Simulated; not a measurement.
Harmonic frequencies (cm⁻¹) at PBE0-D4/def2-TZVP from the program: 44, 79, 81, 123, 168, 201, 329, 372, 396, 412, 449, 497, 508, 545, 659, 682, 708, 781, 804, 839, 872, 907, 927, 935, 941, 946, 1200, 2196, 2209, 2214, 2216, 2224, 2229, 2232, 2587, 2692.

Each molecule was computed in one conformer, which needn't be the lowest.

(1) Which molecule is it?
A. `FCBCF`
B. `BS[SiH2][SiH2][SiH3]`
C. `FBC1(F)C=N1`
D. `[BH2][Ga]([OH])[F]`

Answers

(1) B.

Wall times of runs on species here: PBE0-D4/def2-TZVP vibrational analysis (4 runs), 81 s to 5.1 min each. They ran on 2 to 4 threads of various AMD EPYC, Arm Neoverse and Intel Xeon processors. Shared hosts; development build.
